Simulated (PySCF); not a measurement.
Gas-phase reaction: Br₂ + 2 CF₄ → 2 CF₃Br + F₂

Computed with PySCF and rigid-rotor harmonic-oscillator thermochemistry at 1 bar. † marks an energy on the PBE0/def2-TZVP geometry and frequencies; other levels use their own. MP2 and CCSD(T) freeze the core. All species are closed-shell singlets. Br: all electrons, no relativistic terms. MP2 isn't extrapolated to the basis-set limit. CCSD(T) isn't extrapolated to the basis-set limit.

```csv
level,"ΔH°(298 K), kJ"
BLYP/def2-TZVP†,?
CCSD(T)/def2-TZVPP†,531
MP2/def2-TZVPP†,545
PBE0/def2-TZVP,536
LDA/def2-TZVP†,?
ωB97M-V/def2-TZVP†,532
ωB97X-V/def2-TZVP†,?
```

### Question
Fill in the missing entries.

### Answer

- BLYP/def2-TZVP†, ΔH°(298 K), kJ: 492
- LDA/def2-TZVP†, ΔH°(298 K), kJ: 524
- ωB97X-V/def2-TZVP†, ΔH°(298 K), kJ: 528
